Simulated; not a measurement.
Values are calculated unless marked as measured or tabulated.
Neutral curium, 96 electrons, occupied as [Rn] 5f7 6d1 7s2.

Code: a radial shooting solver on a logarithmic mesh with Libxc functionals. Model: scalar-relativistic Kohn-Sham, PBE, spin-unpolarised, spherical densities, point nucleus.

Energy parts (eV):
total: -849693.44
kinetic: 1020859.82
electron-nucleus: -2170478.15
Hartree: 313802.51
exchange-correlation: -13877.61

Orbitals (lengths in bohr, moments of r in powers of bohr; <r^-3> diverges for s and p1/2):
| orbital | occ. | eigenvalue (eV) | <r^-3> |
|---|---|---|---|
| 1s | 2 | -128985.9 | - |
| 2s | 2 | -24520.08 | - |
| 2p | 6 | -20024.50 | 57110 |
| 3s | 2 | -6278.189 | - |
| 3p | 6 | -5044.105 | 14090 |
| 3d | 10 | -4049.944 | 1502 |
| 4s | 2 | -1642.346 | - |
| 4p | 6 | -1240.344 | 3790 |
| 4d | 10 | -862.2319 | 371.3 |
| 4f | 14 | -470.3127 | 84.53 |
| 5s | 2 | -374.3239 | - |
| 5p | 6 | -247.4924 | 942.0 |
| 5d | 10 | -121.0434 | 76.69 |
| 6s | 2 | -56.0525 | - |
| 6p | 6 | -25.9500 | 148.0 |
| 5f | 7 | -6.7996 | 8.522 |
| 7s | 2 | -4.5268 | - |
| 6d | 1 | -2.0068 | 3.991 |

The highest occupied level is 6d at -2.007 eV. For comparison, the ionisation energy in NIST's Atomic Spectra Database is 5.992 eV (measured). In exact Kohn-Sham theory the highest level is minus the ionisation energy, but local and semilocal functionals leave it too shallow, through self-interaction and a potential that decays too fast; potentials with the right tail come closer.

Beside tabulated values, note that spin-unpolarised runs miss the spin-polarisation part of the exchange energy of open shells, and scalar-relativistic runs lack spin-orbit coupling.

Cost: the run behind this took 0.16 s on one thread (processor not recorded).
